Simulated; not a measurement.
C2H7ClOSi (`CO[SiH2]CCl`), relaxed with RKS PBE0-D4/def2-TZVP in the Gaussian-basis code of the program from a PBE-D4/def2-SVP geometry. The force threshold is 0.005 eV/Å; the program also tests the step.

The species carries charge 0 and has multiplicity 1.

Start:

```xyz
12

C     0.584   -0.344   -1.818
O    -0.590   -0.547   -1.049
Si   -0.641   -0.678    0.618
C    -0.322    0.991    1.471
Cl    1.391    1.519    1.195
H     0.318   -0.429   -2.892
H     1.029    0.660   -1.641
H     1.367   -1.106   -1.595
H    -2.041   -1.110    0.947
H     0.374   -1.670    1.124
H    -0.483    0.928    2.567
H    -0.986    1.785    1.073
```

```
step  energy (eV)  largest force (eV/Å)  largest move (Å)
   1  -24626.5339                 0.647             0.000
   2  -24626.5925                 0.470             0.034
   3  -24626.6055                 0.065             0.029
   4  -24626.6065                 0.031             0.019
   5  -24626.6078                 0.078             0.043
   6  -24626.6087                 0.081             0.042
   7  -24626.6094                 0.056             0.046
   8  -24626.6098                 0.041             0.025
   9  -24626.6100                 0.017             0.033
  10  -24626.6101                 0.008             0.012
  11  -24626.6101                 0.002             0.006
```

End:

```xyz
12

C     0.592   -0.349   -1.819
O    -0.587   -0.429   -1.047
Si   -0.651   -0.629    0.573
C    -0.319    0.969    1.507
Cl    1.357    1.517    1.205
H     0.356   -0.661   -2.837
H     0.974    0.675   -1.839
H     1.378   -1.004   -1.425
H    -2.035   -1.063    0.890
H     0.352   -1.634    1.018
H    -0.431    0.834    2.584
H    -0.986    1.772    1.191
```

It took 41 s on 4 threads of an Arm Neoverse V2 on a shared host, with 0.59 GiB of host memory at the peak.
